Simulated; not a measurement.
Geometry optimisation, DFT PBEsol, scalar-relativistic, plane waves, PAW.

Input file:

```yaml
crystal:
  lattice:
    - [5.048742, 0.0, 0.0]
    - [2.524371, 4.372339, 0.0]
    - [0.0, 0.0, 14.676426]
  atoms:
    - { symbol: H, position: [0.1666667, 0.1666667, 0.0681365] }
    - { symbol: H, position: [0.6666667, 0.1666667, 0.0681365] }
    - { symbol: H, position: [0.1666667, 0.6666667, 0.0681365] }
    - { symbol: H, position: [0.6666667, 0.6666667, 0.0681365] }
    - { symbol: C, position: [0.1666667, 0.1666667, 0.1430866] }
    - { symbol: C, position: [0.6666667, 0.1666667, 0.1430866] }
    - { symbol: C, position: [0.1666667, 0.6666667, 0.1430866] }
    - { symbol: C, position: [0.6666667, 0.6666667, 0.1430866] }
    - { symbol: C, position: [-0.1666667, 0.3333333, 0.1781963] }
    - { symbol: C, position: [0.3333333, 0.3333333, 0.1781963] }
    - { symbol: C, position: [-0.1666667, 0.8333333, 0.1781963] }
    - { symbol: C, position: [0.3333333, 0.8333333, 0.1781963] }
    - { symbol: C, position: [-0.1666667, 0.3333333, 0.2835255] }
    - { symbol: C, position: [0.3333333, 0.3333333, 0.2835255] }
    - { symbol: C, position: [-0.1666667, 0.8333333, 0.2835255] }
    - { symbol: C, position: [0.3333333, 0.8333333, 0.2835255] }
    - { symbol: C, position: [0.0, 0.0, 0.3186352] }
    - { symbol: C, position: [0.5, 0.0, 0.3186352] }
    - { symbol: C, position: [0.0, 0.5, 0.3186352] }
    - { symbol: C, position: [0.5, 0.5, 0.3186352] }
    - { symbol: Cl, position: [0.6932501, 0.3904652, 0.4835255] }
    - { symbol: Cl, position: [0.2743657, 0.4407614, 0.4869323] }
basis:
  ecutwfc: 420.0
kpoints:
  mp_grid: { grid: [3, 3, 1] }
hamiltonian:
  xc: pbesol
  pseudopotentials: { kind: paw, paw: { folder: soft_1 } }
scf:
  occupations: { method: fermi_dirac, width: 0.05 }
  lower_state_search: "off"
relax:
  f_tol: 0.03
  max_steps: 60
  adjacent_minimum: "off"
  constraints: [{ sites: [0, 1, 2, 3, 4, 5, 6, 7, 8, 9, 10, 11] }]
```

Command:

```bash
$ dft run input.yaml --threads 1 --pin off --max-ram 3072MiB --backend cpu --events-out ev --progress --plain --runs-dir out
```

Problem. Where does it end, and by what steps?

Solution. The forces met the threshold. Limits of this set-up: coarse k mesh, thin slab, slab without dipole correction, no dispersion correction for a molecule that may bind weakly, PAW files made for another functional. After 18 steps the energy has fallen by 4.786 eV; Cl22 moved furthest, 1.55 Å. Joined: C19–Cl22 (2.77 → 1.80 Å), C20–Cl21 (2.56 → 1.83 Å).

```tsv
step	energy less start (eV)	largest force component (eV/Å)	accepted
0	0.0000	4.646	yes
1	-1.5716	2.173	yes
2	-2.1514	1.510	yes
3	-2.5454	1.276	yes
4	-2.9706	1.618	yes
5	-3.5915	1.533	yes
6	-4.1599	0.986	yes
7	-4.4729	0.959	yes
8	-4.6020	0.207	yes
9	-4.6075	0.093	yes
10	-4.6150	0.184	yes
11	-4.6478	0.551	yes
12	-4.7265	0.817	yes
13	-4.7338	0.424	yes
14	-4.7457	0.507	yes
15	-4.7686	0.518	yes
16	-4.7840	0.218	yes
17	-4.7861	0.056	yes
18	-4.7863	0.008	yes
```

```xyz
22
Lattice="5.0487 0.0000 0.0000 2.5244 4.3723 0.0000 0.0000 0.0000 14.6764" Properties=species:S:1:pos:R:3
H 1.262 0.729 1.000
H 3.787 0.729 1.000
H 2.524 2.915 1.000
H 5.049 2.915 1.000
C 1.262 0.729 2.100
C 3.787 0.729 2.100
C 2.524 2.915 2.100
C 5.049 2.915 2.100
C 0.000 1.457 2.615
C 2.524 1.457 2.615
C 1.262 3.644 2.615
C 3.787 3.644 2.615
C 0.010 1.420 4.175
C 2.515 1.420 4.175
C 1.262 3.642 4.168
C 3.787 3.615 4.300
C 0.002 -0.034 4.545
C 2.523 -0.034 4.545
C 1.262 2.194 4.665
C 3.787 2.096 4.694
Cl 3.787 1.546 6.437
Cl 1.262 2.530 6.437
```

The run took 4.5 min on 1 thread of Arm Neoverse N1 (shared host), peak memory 0.47 GiB.
